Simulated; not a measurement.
U LXVI, 27 electrons, occupied as [Ne] 3s2 3p5 3d9 4s1 (not the ground configuration). Calculated with a radial shooting solver on a logarithmic mesh with Libxc functionals: scalar-relativistic Kohn-Sham, Wu-Cohen GGA, spin-polarised, spherical densities, point nucleus; open shells are filled with parallel spins first (spin-orbit coupling, left out, can overturn this in heavy ions).

Radial electron density D(r) = 4 pi r^2 rho(r):

```
   r/bohr * D(r) (the largest magnitude, 170, reaches the edge; | marks zero)
0.0006898 |   *
0.0008769 |     *
 0.001106 |       *
 0.001406 |          *
 0.001773 |              *
 0.002254 |                  *
 0.002842 |                       *
 0.003613 |                             *
 0.004557 |                                  *
 0.005793 |                                       *
 0.007306 |                                         *
 0.009287 |                                          *
  0.01171 |                                        *
  0.01477 |                                     *
  0.01878 |                                    *
  0.02368 |                                       *
   0.0301 |                                               *
  0.03796 |                                                      *
  0.04826 |                                                      *
  0.06086 |                                              *
  0.07737 |                                       *
  0.09758 |                                         *
    0.124 |                                           *
   0.1564 |                                  *
   0.1989 |                *
   0.2508 |     *
   0.3163 | *
   0.4021 |*
   0.5071 *
   0.6446 *
```

D(r) has 3 maxima, at r = 0.00844, 0.0425, 0.117 bohr, and minima at 0.0178, 0.0818 bohr, inside which lie 1.87, 11.15 electrons.

Time and hardware: the run behind this needed 0.21 s on one thread (processor not recorded).
